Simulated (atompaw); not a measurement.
Scattering properties, PAW (atompaw) potential for lithium

```json
{
 "Element": "Li (Z = 3)",
 "Generator": "atompaw 4.2.0.5",
 "Type": "PAW",
 "Functional": "PBE",
 "Relativity": "non-relativistic",
 "Frozen core": "none",
 "Valence charge": "3",
 "Reference configuration": "1s2 2s0.75 2p0 (charge +0.25)",
 "Partial waves": "1s (bound); 2s (bound); 2p (bound, empty); 2p channel at 2.9 Ry; 3d channel at 0.1 Ry; 3d channel at 2.25 Ry",
 "Local potential": "ultrasoft scheme with l = 3 at 0 Ry, radius 2.35 bohr",
 "Core correction": "none",
 "Augmentation charge": "sinc compensation charge, radius 2.70 bohr; PAW radius 3.00 bohr; waves and projectors: bloechl"
}
```

The phase is arctan(r·u′/u) with u = r·R(r), unwrapped; energies in Ry, scanned from -6 to 5 Ry. A pole is an energy at which the radial function vanishes at the test radius. The pseudo phase is shifted by a multiple of π to meet the all-electron one at the reference energy, and phase errors are pseudo minus all-electron; the curves can meet again beyond the range given. Levels narrower than the energy grid can be missing from the lists of poles.

```json
{"channel": "s", "radius (bohr)": "3.00", "reference energy (Ry)": "-0.30", "poles, all-electron": "-3.94, 0.88", "poles, pseudo": "-3.94, 0.97", "unbroken range about the reference energy with phases within 0.05 rad": "below 1.6", "phase error 1 Ry above the reference energy (rad)": "+0.016"}
{"channel": "p", "radius (bohr)": "3.00", "reference energy (Ry)": "-0.16", "poles, all-electron": "0.82, 4.55", "poles, pseudo": "0.82, 4.59", "unbroken range about the reference energy with phases within 0.05 rad": "the whole range", "phase error 1 Ry above the reference energy (rad)": "+0.001"}
{"channel": "d", "radius (bohr)": "3.00", "reference energy (Ry)": "0.10", "poles, all-electron": "2.61", "poles, pseudo": "2.61, 3.64", "unbroken range about the reference energy with phases within 0.05 rad": "below 3.2", "phase error 1 Ry above the reference energy (rad)": "-0.005"}
```

Phases in the p channel:

```
E (Ry)  all-electron  pseudo
 -6.00         1.431   1.431
 -5.76         1.428   1.428
 -5.52         1.425   1.425
 -5.28         1.421   1.421
 -5.04         1.418   1.418
 -4.80         1.413   1.414
 -4.56         1.409   1.409
 -4.32         1.404   1.405
 -4.08         1.399   1.399
 -3.84         1.393   1.394
 -3.60         1.387   1.387
 -3.36         1.380   1.380
 -3.12         1.372   1.372
 -2.88         1.363   1.363
 -2.64         1.353   1.353
 -2.40         1.340   1.341
 -2.16         1.326   1.326
 -1.92         1.308   1.309
 -1.68         1.287   1.287
 -1.44         1.259   1.259
 -1.20         1.221   1.221
 -0.96         1.166   1.166
 -0.72         1.078   1.079
 -0.48         0.915   0.915
 -0.24         0.527   0.527
  0.00        -0.391  -0.391
  0.24        -1.110  -1.109
  0.48        -1.391  -1.390
  0.72        -1.530  -1.529
  0.96        -1.623  -1.621
  1.20        -1.700  -1.699
  1.44        -1.782  -1.780
  1.68        -1.888  -1.885
  1.92        -2.063  -2.058
  2.16        -2.443  -2.436
  2.40        -3.296  -3.290
  2.64        -4.020  -4.019
  2.88        -4.316  -4.316
  3.12        -4.456  -4.456
  3.36        -4.537  -4.537
  3.60        -4.592  -4.591
  3.84        -4.632  -4.630
  4.08        -4.663  -4.661
  4.32        -4.690  -4.687
  4.56        -4.713  -4.710
  4.80        -4.736  -4.730
```

The atompaw run behind this took 0.33 s of wall time on one thread (processor not recorded).
